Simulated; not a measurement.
**Abstraction of H: C2H4F2Si + GeH2(CC)Cl → C2H3F2Si + C2H3ClGe**

Gas-phase species: C2H4F2Si `C=C[SiH](F)F`, singlet; GeH2(CC)Cl, doublet; C2H3F2Si `[H]/[C]=C\[SiH](F)F`, doublet; C2H3ClGe `C#[C][GeH2][Cl]`, singlet. A radical takes H: the energy is the difference in strength between two C–H bonds in different surroundings.

Shapes, held fixed at every level: PBE0-D4/def2-TZVP. Flexible molecules stand in one conformer, not always the lowest. Programs: an electronic-structure code. The zero-point and thermal change to 298 K, harmonic and unscaled (PBE0-D4/def2-TZVP), is -5.7 kJ/mol.

```json
{"level": "HF/def2-TZVPP", "kind": "Hartree–Fock", "ΔH(298 K) (kJ/mol)": "-80.9", "core time (sum over the molecules)": "–"}
{"level": "SPW92/def2-TZVPP", "kind": "LDA", "ΔH(298 K) (kJ/mol)": "-115.2", "core time (sum over the molecules)": "21 s"}
{"level": "r2SCAN-D4/def2-TZVPP", "kind": "meta-GGA", "ΔH(298 K) (kJ/mol)": "-107.5", "core time (sum over the molecules)": "70 s"}
{"level": "B3LYP-D4/def2-TZVPP", "kind": "global hybrid", "ΔH(298 K) (kJ/mol)": "-111.1", "core time (sum over the molecules)": "65 s"}
{"level": "PBE0-D4/def2-TZVPP", "kind": "global hybrid", "ΔH(298 K) (kJ/mol)": "-108.6", "core time (sum over the molecules)": "50 s"}
{"level": "r2SCAN0-D4/def2-TZVPP", "kind": "global hybrid", "ΔH(298 K) (kJ/mol)": "-106.4", "core time (sum over the molecules)": "96 s"}
{"level": "wB97M-V/def2-TZVPP", "kind": "range-separated hybrid", "ΔH(298 K) (kJ/mol)": "-113.3", "core time (sum over the molecules)": "3.8 min"}
{"level": "B2PLYP/def2-TZVPP", "kind": "double hybrid", "ΔH(298 K) (kJ/mol)": "-111.3", "core time (sum over the molecules)": "1.8 min"}
```

B2PLYP/def2-TZVPP gives ΔH(298 K) = -111.3 kJ/mol; the levels span -115.2 to -80.9. The median of the levels is -109.9. No measured value is set beside it here. Spin contamination: GeH2(CC)Cl (⟨S²⟩ up to 1.16), C2H3F2Si (⟨S²⟩ up to 0.92). Open shells run unrestricted. Relativity is left out for Ge. Outer-core shells of Ge are correlated, in sets that cover them unevenly. Core time is wall time times threads, on shared x86 and Arm servers, and rough.

Timing: 36 timed runs behind this (inputs of 6 to 9 atoms) needed 0.6 s to 10 min of wall time each (median 7.5 s), on 2 to 4 threads of Arm Neoverse V1 (where recorded). Among them: PBE0-D4/def2-TZVPP single point (4 runs), 1.4 to 8 s each; B3LYP-D4/def2-TZVPP single point (4 runs), 1.8 to 10 s each; r2SCAN-D4/def2-TZVPP single point (4 runs), 1.9 to 10 s each; r2SCAN0-D4/def2-TZVPP single point (4 runs), 2.1 to 16 s each; wB97M-V/def2-TZVPP single point (4 runs), 4.5 to 41 s each; PBE0-D4/def2-TZVP vibrational analysis (4 runs), 50 s to 3.5 min each. The times give a sense of scale, and aren't a controlled comparison. Some hosts were shared with other jobs. The program was a development build.
